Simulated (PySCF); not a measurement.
Match the calculated data to a structure.

All candidates are C4H12AlN.

- Polarisability: 92.4 au [wB97X-D/def2-SVPD]
- Dipole: 5.51 D [wB97X-D/def2-SVPD]
- XPS: C1s 290.9, C1s 291.2, C1s 292.3, C1s 292.3, N1s 406.6, Al1s 1565.2 eV [ΔSCF SCAN, pcX-2 on the ionised atom, pcseg-1 elsewhere, spin-free X2C]
- Rotational structure: rotational constants A, B, C: 5.059, 1.391, 1.178 GHz [PBE0-D3(BJ)/def2-SVP]
- Triplet: lowest triplet excitation (Tamm–Dancoff): 4.48 eV [TDA wB97X-D/def2-SVPD]
- 13C NMR: chemical shifts (computed TMS as zero) by class: 128.9 (1 C), 119.3 (1 C), 54.6 (1 C), 34.5 (1 C) ppm [GIAO KT3/pcSseg-1]

Gas-phase values; electronic properties from PySCF, density fitting. Levels stand in brackets. One conformer (not necessarily the lowest) at the PBE0-D3(BJ)/def2-SVP geometry, without solvent, vibrations or thermal averaging. NMR classes are plain means over equivalent atoms (diastereotopic ones count apart unless rotation or inversion swaps them), as if these changed places fast.

Question: Which candidate is it?
A. `CCC[N](C)[AlH2]`
B. `[NH3+][AlH2-][CH]1CCC1`
C. `C[N@H+]([AlH3-])C1CC1`
D. `C=CC[N@@H+](C)[AlH3-]`
E. `C/C=C\[CH2][AlH2-][NH3+]`

Answer: D. It is `C=CC[N@@H+](C)[AlH3-]`. Numbering: `[CH2:1]=[CH:2][CH2:3][N@@H+:4]([CH3:5])[AlH3-:6]`. 4 carbons fall into 4 classes; from least to most shielded: alkene CH carbon [C2] (128.9 ppm), terminal =CH2 carbon [C1] (119.3 ppm), sp3 carbon bound to nitrogen [C3] (54.6 ppm), N-methyl carbon [C5] (34.5 ppm). The core levels belong to: C1s 290.9 eV, terminal =CH2 carbon [C1]; C1s 291.2 eV, alkene CH carbon [C2]; C1s 292.3 eV, sp3 carbon bound to nitrogen [C3]; C1s 292.3 eV, N-methyl carbon [C5]; N1s 406.6 eV, nitrogen bonded to Al, 2 C and H [N4]; Al1s 1565.2 eV, aluminium bonded to N and 3 H [Al6]. The optimised geometry has point group C1 and is an asymmetric top.

The others, at the same levels:
- `C/C=C\[CH2][AlH2-][NH3+]` fails: its computed 13C shifts are 135.5 (1 C), 107.2 (1 C), 16.9 (1 C), 14.9 (1 C) ppm, core binding energies are C1s 289.2, C1s 289.6, C1s 290.0, C1s 290.7, N1s 407.1, Al1s 1565.3 eV and lowest triplet excitation (Tamm–Dancoff) is 4.11 eV (against 4.48 eV).
- `C[N@H+]([AlH3-])C1CC1` fails: its computed 13C shifts are 37.1 (1 C), 34.6 (1 C), 10.0 (1 C), 7.1 (1 C) ppm, core binding energies are C1s 291.3, C1s 291.3, C1s 292.2, C1s 292.2, N1s 406.7, Al1s 1565.2 eV and lowest triplet excitation (Tamm–Dancoff) is 6.43 eV (against 4.48 eV).
- `CCC[N](C)[AlH2]` fails: its computed 13C shifts are 60.7 (1 C), 43.4 (1 C), 26.7 (1 C), 14.8 (1 C) ppm, core binding energies are C1s 290.5, C1s 290.5, C1s 291.2, C1s 291.2, N1s 403.8, Al1s 1566.2 eV and lowest triplet excitation (Tamm–Dancoff) is 4.28 eV (against 4.48 eV).
- `[NH3+][AlH2-][CH]1CCC1` fails: it has 3 carbon classes against 4; its computed 13C shifts are 33.1 (2 C), 29.5 (1 C), 22.9 (1 C) ppm, core binding energies are C1s 288.8, C1s 289.7 (×2), C1s 289.8, N1s 407.7, Al1s 1565.1 eV and lowest triplet excitation (Tamm–Dancoff) is 5.69 eV (against 4.48 eV).

Each candidate is one conformer, not necessarily the lowest. The conformers computed, where there is a choice (atom-mapped SMILES and torsion angles):
- `[CH2:1]=[CH:2][CH2:3][N@@H+:4]([CH3:5])[AlH3-:6]`: C1–C2–C3–N4 112°, C2–C3–N4–C5 67°
- `[CH3:1]/[CH:2]=[CH:3]\[CH2:4][AlH2-:5][NH3+:6]`: C2–C3–C4–Al5 95°, C3–C4–Al5–N6 -40°
- `[CH3:1][N@H+:2]([AlH3-:3])[CH:4]1[CH2:5][CH2:6]1`: C1–N2–C4–C5 -149°
- `[CH3:1][CH2:2][CH2:3][N:4]([CH3:5])[AlH2:6]`: C1–C2–C3–N4 -67°, C2–C3–N4–C5 169°
- `[NH3+:1][AlH2-:2][CH:3]1[CH2:4][CH2:5][CH2:6]1`: N1–Al2–C3–C4 -132°

Timing: 16 timed runs behind this (inputs of 18 atoms) took 29 s to 4 min of wall time each (median 95 s), on one thread (processor not recorded). Among them: KT3/pcSseg-1 NMR shielding (5 runs), 29 to 43 s each; PBE0-D3(BJ)/def2-SVP geometry optimisation, 69 s; TDDFT wB97X-D/def2-SVPD (5 runs), 80 s to 4 min each. Each time covers all that its run computed.
